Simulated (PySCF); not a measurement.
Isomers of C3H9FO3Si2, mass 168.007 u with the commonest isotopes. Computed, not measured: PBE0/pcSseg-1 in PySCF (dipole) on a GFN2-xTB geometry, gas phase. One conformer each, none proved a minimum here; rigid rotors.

Task: Order these by radius of gyration √(Σ m r²/M), smallest first.
A. `[CH3:1][CH2:2][O:3][C@@H:4]1[O:5][Si@@H:6]([F:7])[O:8][SiH2:9]1` with C1–C2–O3–C4 178°, C2–O3–C4–O5 -64°, O3–C4–O5–Si6 -95°, C4–O5–Si6–F7 -131°, O5–Si6–O8–Si9 6°, Si6–O8–Si9–C4 3°
B. `[F:1][Si:2]1([O:3][SiH3:4])[O:5][CH2:6][CH2:7][CH2:8][O:9]1` with F1–Si2–O3–Si4 -36°, F1–Si2–O5–C6 101°, Si2–O5–C6–C7 40°, O5–C6–C7–C8 -61°, C6–C7–C8–O9 60°
C. `[CH3:1][O:2][C@H:3]([F:4])[SiH2:5][SiH2:6][C:7](=[O:8])[OH:9]` with C1–O2–C3–F4 -67°, O2–C3–Si5–Si6 43°, C3–Si5–Si6–C7 176°, Si5–Si6–C7–O8 -159°, Si6–C7–O9–H 178°

Result: B (2.181 Å), A (2.269 Å), C (2.583 Å).

Task: Order these by out-of-plane moment Σ m c² = (Ia + Ib − Ic)/2, smallest first.
A. `[CH3:1][O:2][CH2:3][C@@H:4]1[O:5][Si@H:6]([F:7])[O:8][SiH2:9]1` with C1–O2–C3–C4 -172°, O2–C3–C4–O5 168°
B. `[CH3:1][O:2][C@H:3]([F:4])[SiH2:5][SiH2:6][C:7](=[O:8])[OH:9]` with C1–O2–C3–F4 -67°, O2–C3–Si5–Si6 43°, C3–Si5–Si6–C7 176°, Si5–Si6–C7–O8 -159°, Si6–C7–O9–H 178°
C. `[CH3:1][CH2:2][O:3][C@@H:4]1[O:5][Si@@H:6]([F:7])[O:8][SiH2:9]1` with C1–C2–O3–C4 178°, C2–O3–C4–O5 -64°, O3–C4–O5–Si6 -95°, C4–O5–Si6–F7 -131°, O5–Si6–O8–Si9 6°, Si6–O8–Si9–C4 3°
D. `[F:1][Si:2]1([O:3][SiH3:4])[O:5][CH2:6][CH2:7][CH2:8][O:9]1` with F1–Si2–O3–Si4 -36°, F1–Si2–O5–C6 101°, Si2–O5–C6–C7 40°, O5–C6–C7–C8 -61°, C6–C7–C8–O9 60°

Result: C (47.99 u·Å²), A (61.83 u·Å²), B (71.07 u·Å²), D (98.63 u·Å²).

Task: Order these by rotational constant B, smallest first.
A. `[CH3:1][CH2:2][O:3][C@@H:4]1[O:5][Si@@H:6]([F:7])[O:8][SiH2:9]1` with C1–C2–O3–C4 178°, C2–O3–C4–O5 -64°, O3–C4–O5–Si6 -95°, C4–O5–Si6–F7 -131°, O5–Si6–O8–Si9 6°, Si6–O8–Si9–C4 3°
B. `[CH3:1][O:2][CH2:3][C@@H:4]1[O:5][Si@H:6]([F:7])[O:8][SiH2:9]1` with C1–O2–C3–C4 -172°, O2–C3–C4–O5 168°
C. `[F:1][Si:2]1([O:3][SiH3:4])[O:5][CH2:6][CH2:7][CH2:8][O:9]1` with F1–Si2–O3–Si4 -36°, F1–Si2–O5–C6 101°, Si2–O5–C6–C7 40°, O5–C6–C7–C8 -61°, C6–C7–C8–O9 60°
D. `[CH3:1][O:2][C@H:3]([F:4])[SiH2:5][SiH2:6][C:7](=[O:8])[OH:9]` with C1–O2–C3–F4 -67°, O2–C3–Si5–Si6 43°, C3–Si5–Si6–C7 176°, Si5–Si6–C7–O8 -159°, Si6–C7–O9–H 178°

Result: D (512.6 MHz), B (694.4 MHz), C (739.9 MHz), A (758.5 MHz).

```
                       SMILES  point group  Ia (u·Å²)  Ib (u·Å²)  Ic (u·Å²)      κ  μa (D)  μb (D)  μc (D)
        F[Si]1(O[SiH3])OCCCO1           C1     214.78     683.02     700.54  -0.98    2.12    1.24    0.83
CCO[C@@H]1O[Si@@H](F)O[SiH2]1           C1     246.67     666.27     816.95  -0.80    2.51    0.56    0.27
 CO[C@H](F)[SiH2][SiH2]C(=O)O           C1     206.22     985.85    1049.92  -0.97    2.10    1.13    2.06
 COC[C@@H]1O[Si@H](F)O[SiH2]1           C1     214.22     727.82     818.39  -0.91    2.63    0.05    0.68
```

Timing: 4 timed runs behind this (PBE0/pcSseg-1 NMR shielding; inputs of 18 atoms) took 63 s to 1.9 min of wall time each, on one thread of Arm Neoverse N1 or Intel Xeon at 2.5 GHz. The hosts were shared, so the times are rough.
